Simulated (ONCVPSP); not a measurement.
## Ra (Z = 88): ONCV pseudisation with PBE, scalar-relativistic reference atom.

Input for ONCVPSP 4.0.1:

```
# ATOM AND REFERENCE CONFIGURATION
# atsym  z   nc   nv     iexc    psfile
  Ra 88.00   13    3        4      upf
#
#   n    l    f
    1    0    2.00
    2    0    2.00
    2    1    6.00
    3    0    2.00
    3    1    6.00
    3    2   10.00
    4    0    2.00
    4    1    6.00
    4    2   10.00
    4    3   14.00
    5    0    2.00
    5    1    6.00
    5    2   10.00
    6    0    2.00
    6    1    6.00
    7    0    2.00
#
# PSEUDOPOTENTIAL AND OPTIMIZATION
# lmax
    2
#
#   l,   rc,      ep,       ncon, nbas, qcut
    0    2.40    0.00    3    6    4.50
    1    3.00    0.00    3    8    3.80
    2    3.25    0.25    4    9    3.30
#
# LOCAL POTENTIAL
# lloc, lpopt,  rc(5),   dvloc0
    4    4    1.90   -1.00
#
# VANDERBILT-KLEINMAN-BYLANDER PROJECTORs
# l, nproj, debl
    0    2    0.30
    1    2    3.50
    2    2    0.50
#
# MODEL CORE CHARGE
# icmod, fcfact, rcfact
    3    4.50    1.75
#
# LOG DERIVATIVE ANALYSIS
# epsh1, epsh2, depsh
   -3.00    5.00    0.02
#
# OUTPUT GRID
# rlmax, drl
    6.00    0.01
#
# TEST CONFIGURATIONS
# ncnf
    4
# nvcnf
#   n    l    f
    3
    6    0    2.00
    6    1    6.00
    7    0    1.00
#
    3
    6    0    2.00
    6    1    6.00
    7    0    0.00
#
    3
    6    0    2.00
    6    1    6.00
    7    0    1.50
#
    4
    6    0    2.00
    6    1    6.00
    7    0    0.00
    7    1    1.00
#
```

Command:

```bash
oncvpsp.x < Ra.dat > Ra.out
```

The program printed (shortened: citation, most of the input echo, consistency checks and plot data are left out):

```
ONCVPSP  (Optimized Norm-Conservinng Vanderbilt PSeudopotential)
scalar-relativistic version 4.0.1

#   n    l    f        energy (Ha)
    1    0    2.00    -3.8309009E+03
    2    0    2.00    -7.0402255E+02
    2    1    6.00    -5.9288558E+02
    3    0    2.00    -1.7463542E+02
    3    1    6.00    -1.4342973E+02
    3    2   10.00    -1.1457413E+02
    4    0    2.00    -4.2846105E+01
    4    1    6.00    -3.2640982E+01
    4    2   10.00    -2.1766859E+01
    4    3   14.00    -1.0014265E+01
    5    0    2.00    -8.9099918E+00
    5    1    6.00    -5.8659073E+00
    5    2   10.00    -2.5431269E+00
    6    0    2.00    -1.2849717E+00
    6    1    6.00    -6.0928112E-01
    7    0    2.00    -1.2059893E-01

Reference configufation results
  iterations    23
  all-electron total energy (Ha)   -2.49743103D+04

Begin loop to  construct optimized pseudo wave functions
and semi-local pseudopoentials for all angular momenta

Calculating optimized projector #   1

 for l=   0

    Fraction of norm inside rc  0.904871
    Optimizing pswf for qcut=   4.50 a_B^-1,  ecut=  10.15 Ha
    Residual kinetic energy error=  1.74D-05 Ha

    Energy error per electron        Cutoff
         Ha          eV             Ha
         0.01000     0.27211        5.62
         0.00100     0.02721        7.53
         0.00010     0.00272        9.04
         0.00001     0.00027       15.59

Calculating optimized projector #   2

 for l=   0

    Fraction of norm inside rc  0.049546
    Optimizing pswf for qcut=   4.50 a_B^-1,  ecut=  10.15 Ha
    Residual kinetic energy error=  1.01D-05 Ha

    Energy error per electron        Cutoff
         Ha          eV             Ha
         0.01000     0.27211        4.03
         0.00100     0.02721        6.82
         0.00010     0.00272        8.63
         0.00001     0.00027       10.12

   Wellstate for l =  1  n = 10
     eigenvalue =   2.8907
     asymptotic potential =   3.3907
     half-point radius =  5.7189

Calculating optimized projector #   1

 for l=   1

    Fraction of norm inside rc  0.892428
    Optimizing pswf for qcut=   3.81 a_B^-1,  ecut=   7.24 Ha
    Residual kinetic energy error=  2.02D-06 Ha

    Energy error per electron        Cutoff
         Ha          eV             Ha
         0.01000     0.27211        2.65
         0.00100     0.02721        3.50
         0.00010     0.00272        4.22
         0.00001     0.00027        5.62

Calculating optimized projector #   2

 for l=   1

    Fraction of norm inside rc  0.131405
    Optimizing pswf for qcut=   3.81 a_B^-1,  ecut=   7.24 Ha
    Residual kinetic energy error=  3.92D-04 Ha

    Energy error per electron        Cutoff
         Ha          eV             Ha
         0.01000     0.27211        4.90
         0.00100     0.02721        6.88
         0.00010     0.00272       12.13
         0.00001     0.00027       40.82

WARNING wellstate: moderately localized bound state found for n= 6 l=  2
WARNING scattering state with energy  0.05000000
WARNING will be used for the first projector

   Wellstate for l =  2  n =  7
     eigenvalue =   0.0500
     asymptotic potential =   0.5500
     half-point radius = 25.3612

   Wellstate for l =  2  n =  7
     eigenvalue =   0.5500
     asymptotic potential =   1.0500
     half-point radius =  5.4814

Calculating optimized projector #   1

 for l=   2

    Fraction of norm inside rc  0.093395
    Optimizing pswf for qcut=   3.29 a_B^-1,  ecut=   5.43 Ha
    Residual kinetic energy error=  3.36D-07 Ha

    Energy error per electron        Cutoff
         Ha          eV             Ha
         0.01000     0.27211        1.60
         0.00100     0.02721        2.74
         0.00010     0.00272        3.65
         0.00001     0.00027        4.52

Calculating optimized projector #   2

 for l=   2

    Fraction of norm inside rc  0.294622
    Optimizing pswf for qcut=   3.29 a_B^-1,  ecut=   5.43 Ha
    Residual kinetic energy error=  3.16D-05 Ha

    Energy error per electron        Cutoff
         Ha          eV             Ha
         0.01000     0.27211        2.85
         0.00100     0.02721        3.95
         0.00010     0.00272        5.17
         0.00001     0.00027        7.50

Construct Vanderbilt / Kleinmman-Bylander projectors

B matrix Hermiticity error, ll=   0
   1   2    8.2889E-05

  Orthonormal projector coefficients  5.0045E+00  9.1071E-01

B matrix Hermiticity error, ll=   1
   1   2   -2.2040E-04

  Orthonormal projector coefficients  3.6906E+00  8.4152E-01

B matrix Hermiticity error, ll=   2
   1   2   -1.3134E-05

  Orthonormal projector coefficients  2.2071E+00  2.1470E-01

Model core correction analysis
  based on d2Exc/dn_idn_j

d2excae - all-electron derivatives

   -2.335909D-02   -1.855409D-02   -1.455308D-03
   -1.855395D-02   -2.065963D-02   -3.320317D-03
   -1.454799D-03   -3.318882D-03   -2.393811D-02

d2excps - pseudofunction derivatives with no core correction

   -3.421065D-02   -2.429457D-02   -2.419988D-03
   -2.429592D-02   -2.254256D-02   -3.925312D-03
   -2.419729D-03   -3.923875D-03   -2.408131D-02

rms 2nd derivative error    4.592738E-03

rmatch, rhocmatch    1.4658    2.0680

Teter function model core charge with specified parameters

d2excps - pseudofunction derivatives with core correction

   -1.705123D-02   -1.332791D-02   -1.403317D-03
   -1.332791D-02   -1.371426D-02   -3.169717D-03
   -1.403072D-03   -3.169090D-03   -2.270567D-02

rms 2nd derivative error    4.003072E-03

Pseudoatom total energy  -24.881143

Diagnostic tests using Vanderbilt-Kleinman-Bylander pseudopotentials
  1 or more projectors used as specified by nproj input data

   l    rcore       rmatch      e in        delta e   norm test  slope test

   0   2.4083166   2.4814383  -1.2849717   0.0000123   1.0001197   1.0001279
   0   2.4083166   2.4814383  -0.1205989   0.0000012   1.0000265   1.0000237

   1   3.0049611   3.0961983  -0.6092811   0.0000079   1.0000565   1.0000693
   1   3.0049611   3.0961983   2.8907189  -0.0000465   1.0002718   1.0002718

   2   3.2674623   3.3666696   0.0500000   0.0000003   1.0000506   1.0000506
   2   3.2674623   3.3666696   0.5500000   0.0000003   1.0001167   1.0001167

 Testing for bound ghosts
   n   l    E NL Schr. Eq   E Basis Diag.   E Cutoff

   1   0       -1.284959       -1.284969     22.11
   2   0       -0.120598       -0.089099     22.11

   2   1       -0.609273       -0.609280     33.67

   3   2       -0.048212       -0.044423     41.54

 Testing for highly-localized positive-energy ghosts
       l    <radius>/rc     E Basis Diag.   E Cutoff

       0        0.498660        2.722223     22.11  WARNING - GHOST(+)

Test configuration 0

   n   l     f        eae           eps        diff
   1   0  2.0000-3830.90094581
   2   0  2.0000 -704.02254607
   2   1  6.0000 -592.88558064
   3   0  2.0000 -174.63541542
   3   1  6.0000 -143.42973143
   3   2 10.0000 -114.57413411
   4   0  2.0000  -42.84610549
   4   1  6.0000  -32.64098220
   4   2 10.0000  -21.76685889
   4   3 14.0000  -10.01426514
   5   0  2.0000   -8.90999178
   5   1  6.0000   -5.86590726
   5   2 10.0000   -2.54312686
   6   0  2.0000   -1.28497173   -1.28495947    1.23D-05
   6   1  6.0000   -0.60928112   -0.60927322    7.90D-06
   7   0  2.0000   -0.12059893   -0.12059775    1.18D-06

    Total energies and differences
      AE_ref= -2.49743103D+04  AE_tst= -2.49743103D+04  dif=  0.00D+00
      PS_ref= -2.48811434D+01  PS_tst= -2.48811434D+01  dif= -2.84D-14
      PSP excitation error=  2.84D-14

Test configuration 1

   n   l     f        eae           eps        diff
   1   0  2.0000-3831.11208771
   2   0  2.0000 -704.23353264
   2   1  6.0000 -593.09655715
   3   0  2.0000 -174.84636500
   3   1  6.0000 -143.64067711
   3   2 10.0000 -114.78508317
   4   0  2.0000  -43.05696922
   4   1  6.0000  -32.85182607
   4   2 10.0000  -21.97768594
   4   3 14.0000  -10.22508493
   5   0  2.0000   -9.12050053
   5   1  6.0000   -6.07626928
   5   2 10.0000   -2.75315950
   6   0  2.0000   -1.49371631   -1.49377397   -5.77D-05
   6   1  6.0000   -0.81570177   -0.81574028   -3.85D-05
   7   0  1.0000   -0.28321674   -0.28442524   -1.21D-03

    Total energies and differences
      AE_ref= -2.49743103D+04  AE_tst= -2.49741101D+04  dif=  2.00D-01
      PS_ref= -2.48811434D+01  PS_tst= -2.46805680D+01  dif=  2.01D-01
      PSP excitation error= -4.47D-04

Test configuration 2

   n   l     f        eae           eps        diff
   1   0  2.0000-3831.35967005
   2   0  2.0000 -704.48080411
   2   1  6.0000 -593.34380972
   3   0  2.0000 -175.09355671
   3   1  6.0000 -143.88786117
   3   2 10.0000 -115.03227425
   4   0  2.0000  -43.30398702
   4   1  6.0000  -33.09880451
   4   2 10.0000  -22.22463120
   4   3 14.0000  -10.47201574
   5   0  2.0000   -9.36681515
   5   1  6.0000   -6.32229822
   5   2 10.0000   -2.99855427
   6   0  2.0000   -1.73618819   -1.73822086   -2.03D-03
   6   1  6.0000   -1.05320931   -1.05531180   -2.10D-03

    Total energies and differences
      AE_ref= -2.49743103D+04  AE_tst= -2.49737372D+04  dif=  5.73D-01
      PS_ref= -2.48811434D+01  PS_tst= -2.43045453D+01  dif=  5.77D-01
      PSP excitation error= -3.58D-03

Test configuration 3

   n   l     f        eae           eps        diff
   1   0  2.0000-3831.00144089
   2   0  2.0000 -704.12298099
   2   1  6.0000 -592.98601152
   3   0  2.0000 -174.73583655
   3   1  6.0000 -143.53015106
   3   2 10.0000 -114.67455501
   4   0  2.0000  -42.94649373
   4   1  6.0000  -32.74136276
   4   2 10.0000  -21.86723292
   4   3 14.0000  -10.11463637
   5   0  2.0000   -9.01024266
   5   1  6.0000   -5.96610098
   5   2 10.0000   -2.64319147
   6   0  2.0000   -1.38455332   -1.38443805    1.15D-04
   6   1  6.0000   -0.70798001   -0.70785427    1.26D-04
   7   0  1.5000   -0.19930253   -0.19961997   -3.17D-04

    Total energies and differences
      AE_ref= -2.49743103D+04  AE_tst= -2.49742305D+04  dif=  7.97D-02
      PS_ref= -2.48811434D+01  PS_tst= -2.48013433D+01  dif=  7.98D-02
      PSP excitation error= -7.62D-05

Test configuration 4

   n   l     f        eae           eps        diff
   1   0  2.0000-3831.16153052
   2   0  2.0000 -704.28297246
   2   1  6.0000 -593.14595666
   3   0  2.0000 -174.89591233
   3   1  6.0000 -143.69021802
   3   2 10.0000 -114.83462579
   4   0  2.0000  -43.10651579
   4   1  6.0000  -32.90135684
   4   2 10.0000  -22.02720529
   4   3 14.0000  -10.27460581
   5   0  2.0000   -9.16985186
   5   1  6.0000   -6.12548367
   5   2 10.0000   -2.80210491
   6   0  2.0000   -1.54198665   -1.54060341    1.38D-03
   6   1  6.0000   -0.86146315   -0.86038612    1.08D-03
   7   1  1.0000   -0.19709534   -0.19840300   -1.31D-03

    Total energies and differences
      AE_ref= -2.49743103D+04  AE_tst= -2.49739977D+04  dif=  3.13D-01
      PS_ref= -2.48811434D+01  PS_tst= -2.45677616D+01  dif=  3.13D-01
      PSP excitation error= -8.41D-04
```

The run took about 4 s on one core of a shared server CPU.
